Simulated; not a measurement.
Consider the substitution at a C–Ge bond: `[CH3][Ge][NH2]` + `C[O][GeH]([F])[SH]` → `C[O][GeH]([F])[S]C` + `[NH2][GeH]`.

Gas-phase electronic energies from the program, PBE0-D4/def2-TZVP geometries. CCSD(T)/CBS is the MP2 limit (def2-TZVPP, def2-QZVPP) plus CCSD(T) − MP2 in def2-TZVPP, frozen cores. DFT in def2-TZVPP. B3LYP here is the variant with VWN-RPA as its local correlation; programs differ in this. For Ge outer-core shells are correlated without core-valence functions, which leaves a few kJ/mol of doubt a bond. Scalar relativity is left out up to krypton. Each species was taken in one conformer, which may not be the lowest.

`[CH3][Ge][NH2]`:

```xyz
8

C    -0.237    1.118   -0.501
Ge   -1.199   -0.595   -0.117
N     0.232   -1.433    0.631
H     0.264    1.492    0.397
H    -0.918    1.887   -0.869
H     0.527    0.942   -1.266
H     0.179   -2.379    0.972
H     1.150   -1.032    0.753
```

`C[O][GeH]([F])[SH]`:

Cartesian coordinates in Å:
```
C 1.133 0.796 -0.805
O 0.727 -0.558 -0.765
Ge -0.527 -1.093 0.336
F 0.061 -0.877 1.958
S -2.335 0.170 0.240
H 0.277 1.476 -0.884
H 1.715 1.062 0.083
H 1.762 0.925 -1.688
H -0.734 -2.580 0.066
H -2.080 0.679 1.458
```

`C[O][GeH]([F])[S]C`:

```xyz
13

C     2.035   -1.143   -0.988
O     1.742   -0.994    0.389
Ge    0.184   -0.392    0.918
F    -1.059   -1.474    0.347
S    -0.231    1.549   -0.022
C    -2.034    1.598    0.217
H     1.832   -0.227   -1.553
H     3.098   -1.376   -1.072
H     1.459   -1.962   -1.429
H     0.154   -0.470    2.444
H    -2.293    1.690    1.271
H    -2.382    2.486   -0.309
H    -2.505    0.716   -0.213
```

`[NH2][GeH]`:

```xyz
5

N     0.527   -0.116   -0.271
Ge   -1.235   -0.504   -0.069
H     1.114   -0.624   -0.914
H     1.030    0.604    0.222
H    -1.437    0.641    1.032
```

```json
{"level": "PBE-D4", "ΔE (kJ/mol)": "42.8", "difference from CCSD(T)/CBS": "-4.7"}
{"level": "r2SCAN-D4", "ΔE (kJ/mol)": "46.0", "difference from CCSD(T)/CBS": "-1.5"}
{"level": "PBE0-D4", "ΔE (kJ/mol)": "43.7", "difference from CCSD(T)/CBS": "-3.8"}
{"level": "B3LYP-D4", "ΔE (kJ/mol)": "42.2", "difference from CCSD(T)/CBS": "-5.3"}
{"level": "ωB97X-V", "ΔE (kJ/mol)": "43.0", "difference from CCSD(T)/CBS": "-4.5"}
{"level": "ωB97M-V", "ΔE (kJ/mol)": "45.4", "difference from CCSD(T)/CBS": "-2.1"}
{"level": "B2PLYP", "ΔE (kJ/mol)": "46.1", "difference from CCSD(T)/CBS": "-1.4"}
{"level": "HF/def2-TZVPP", "ΔE (kJ/mol)": "41.3", "difference from CCSD(T)/CBS": "-6.2"}
{"level": "SCS-MP2/def2-TZVPP", "ΔE (kJ/mol)": "47.5", "difference from CCSD(T)/CBS": "0.0"}
{"level": "CCSD/def2-TZVPP", "ΔE (kJ/mol)": "48.6", "difference from CCSD(T)/CBS": "1.1"}
{"level": "CCSD(T)/def2-TZVPP", "ΔE (kJ/mol)": "48.4", "difference from CCSD(T)/CBS": "0.9"}
{"level": "HF/def2-QZVPP", "ΔE (kJ/mol)": "41.2", "difference from CCSD(T)/CBS": "-6.3"}
{"level": "MP2/def2-QZVPP", "ΔE (kJ/mol)": "50.8", "difference from CCSD(T)/CBS": "3.3"}
{"level": "SCS-MP2/def2-QZVPP", "ΔE (kJ/mol)": "47.0", "difference from CCSD(T)/CBS": "-0.5"}
{"level": "HF/CBS(def2)", "ΔE (kJ/mol)": "41.2", "difference from CCSD(T)/CBS": "-6.3"}
{"level": "MP2/CBS(def2)", "ΔE (kJ/mol)": "50.4", "difference from CCSD(T)/CBS": "2.9"}
{"level": "CCSD(T)/CBS", "ΔE (kJ/mol)": "47.5", "difference from CCSD(T)/CBS": "0"}
```

Largest T1 diagnostic among the species: 0.015.

In def2-TZVPP, CCSD(T) changes the Hartree–Fock value by +7.1 kJ/mol (the triples alone add −0.2 kJ/mol) and MP2 changes it by +10.1 kJ/mol.

CCSD(T)/CBS has its own doubt, a few kJ/mol and more with outer-core shells, so smaller differences from it don't rank the levels.

Wall-clock times of runs on species here (5 to 13 atoms): PBE0-D4/def2-TZVPP single point (4 runs), 1.1 to 7 s each on 2 threads, plus one NVIDIA H100 GPU for one of the runs; B3LYP-D4/def2-TZVPP single point (4 runs), 1.5 to 10 s each on 2 threads, plus one NVIDIA H100 GPU for one of the runs; B97M-V/def2-TZVPP single point (2 runs), 2.5 to 7.5 s each on 2 threads; CCSD(T)/def2-TZVPP single point (4 runs), 4.5 to 26 s each on 2 threads, plus one NVIDIA H100 GPU for 3 of the runs; PBE0-D4/def2-TZVP relaxation (4 runs), 7 s to 1.8 min each on 2 threads, plus one NVIDIA H100 GPU for 2 of the runs; PBE0-D4/def2-TZVP vibrational analysis (2 runs), 20 s to 1.8 min each on 2 threads. The processor was AMD EPYC 7R13 (where recorded). Some hosts and some GPUs were shared with other jobs. The program was a development build.
